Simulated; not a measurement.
Species: C3H8Ge, SMILES `[GeH3][CH]1CC1` (charge 0, multiplicity 1), formula C3H8Ge.

Task: How many basis functions does frozen-core CCSD(T)/def2-TZVPP // TPSSh-D3(BJ)/def2-TZVP use, how many core orbitals are frozen, and how many electrons are correlated?

Result: 253 basis functions and 12 frozen orbitals, which leaves 34 correlated electrons (filled d shells below the valence shell are correlated). Core time is of the order of minutes.
